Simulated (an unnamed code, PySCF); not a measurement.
CH4OSe2, SMILES CO[Se][SeH].

The structure is a stationary point at ωB97X-D3(BJ)/def2-SVP. The values are those of a single conformer.

Vertical ionisation energy (IE) and electron affinity (EA) in eV. Rows of orbital energies are one-electron estimates. Where ΔSCF, EOM or ADC give a negative EA the extra electron is unbound and the value depends on the basis.

```tsv
level	IE	EA
−ε(HOMO), −ε(LUMO), ωB97X/def2-TZVP (PySCF)	9.13	-0.77
−ε(HOMO), −ε(LUMO), PBE/def2-TZVP (PySCF)	5.59	2.12
ΔSCF, CAM-B3LYP/def2-SVPD (unnamed code), final states of multiplicity 2 and 2	(withheld)	(withheld)
ΔSCF, PBE/def2-SVPD (unnamed code), final states of multiplicity 2 and 2	8.72	0.00
```

What belongs in the gaps? (Estimate from the structure and the level; the computed values follow.)


- ΔSCF, CAM-B3LYP/def2-SVPD (unnamed code), final states of multiplicity 2 and 2, IE: 9.07
- ΔSCF, CAM-B3LYP/def2-SVPD (unnamed code), final states of multiplicity 2 and 2, EA: -0.11

What vertical singlet–triplet gap does ΔSCF give with CAM-B3LYP/def2-SVPD (unnamed code) and with PBE/def2-SVPD (unnamed code)? (The exact figures need the calculation; the answer reports its results.)

3.50 and 3.29 eV (triplet above singlet where positive).
